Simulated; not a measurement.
Computed with an electronic-structure code on PBE0-D4/def2-TZVP structures; ΔE is electronic, products minus reactants. CBS: MP2 limit from def2 TZ/QZ plus the TZ coupled-cluster correction, frozen cores. This one scheme is used for every species. Functionals use def2-TZVPP. HSE06 is defined as in plane-wave codes. One conformer a species, not always the lowest.

`C[Si]1(N)CO1` + H₂O → `N[Si]1(O)CO1` + CH₄  (formal hydrolysis of the Si–C bond)

`C[Si]1(N)CO1`:

Z-matrix (Å, degrees):
```
C
Si 1 1.850
H 1 1.091 2 109.8
H 1 1.093 2 110.8 3 -119.2
H 1 1.092 2 111.4 3 120.3
N 2 1.694 1 109.6 3 -179.2
C 2 1.800 1 123.9 3 -20.9
O 2 1.652 1 117.9 3 39.2
H 6 1.005 2 122.2 1 -13.5
H 6 1.005 2 123.1 1 -176.8
H 7 1.090 2 122.4 1 -161.7
H 7 1.089 2 123.9 1 2.9
```

H₂O:

Cartesian coordinates in Å:
```
O 0.138 0.260 0.255
H -0.780 0.098 0.025
H 0.642 -0.357 -0.279
```

`N[Si]1(O)CO1`:

Cartesian coordinates in Å:
```
N -0.288 -1.689 0.324
Si -0.195 -0.095 -0.192
O -0.529 -0.152 -1.786
C 0.700 1.259 0.580
O -0.794 1.074 0.781
H -0.320 -2.463 -0.315
H -0.323 -1.953 1.292
H -0.418 0.659 -2.283
H 0.924 2.200 0.080
H 1.243 1.159 1.519
```

CH₄:

```xyz
5

C     0.000    0.000    0.000
H     0.157   -0.185    1.062
H    -0.937    0.539   -0.140
H    -0.044   -0.950   -0.532
H     0.824    0.597   -0.390
```

| level | ΔE (kJ/mol) |
| --- | --- |
| r2SCAN0-D4 | -112.9 |
| HSE06-D4 | -103.0 |
| CAM-B3LYP | -118.1 |
| RPA@PBE/def2-TZVPP | -109.3 |

Problem. What does CCSD(T)/CBS give? (Estimate.)

Solution. The calculation gave: -107.6 kJ/mol. The listed levels differ from it by -5.3, 4.6, -10.5, -1.7 kJ/mol.

Largest T1 diagnostic among the species: 0.012.

In def2-TZVPP, CCSD(T) changes the Hartree–Fock value by +17.8 kJ/mol (the triples alone add +2.0 kJ/mol) and MP2 changes it by +17.2 kJ/mol. The D4 term adds +3.3 kJ/mol with B3LYP and +2.0 kJ/mol with PBE0; it sums over pairs of atoms, weighted by their polarisabilities, and B3LYP, whose exchange is more repulsive, gets the larger term.

CCSD(T)/CBS has its own doubt, a few kJ/mol and more with outer-core shells, so smaller differences from it don't rank the levels.

B3LYP here is the variant with VWN-RPA as its local correlation; programs differ in this.

Wall-clock times of runs on species here (3 to 12 atoms): PBE0-D4/def2-TZVPP single point (4 runs), 0.2 to 3 s each; r2SCAN0-D4/def2-TZVPP single point (4 runs), 0.4 to 5 s each; PBE0-D4/def2-TZVP relaxation (4 runs), 0.8 to 56 s each; CCSD(T)/def2-TZVPP single point (4 runs), 0.3 s to 3 min each; PBE0-D4/def2-TZVP vibrational analysis (4 runs), 0.8 s to 2.7 min each. They ran on 2 to 4 threads of Arm Neoverse V1 or Intel Xeon Platinum 8375C (where recorded). Some hosts were shared, so the times are rough. The program was a development build.
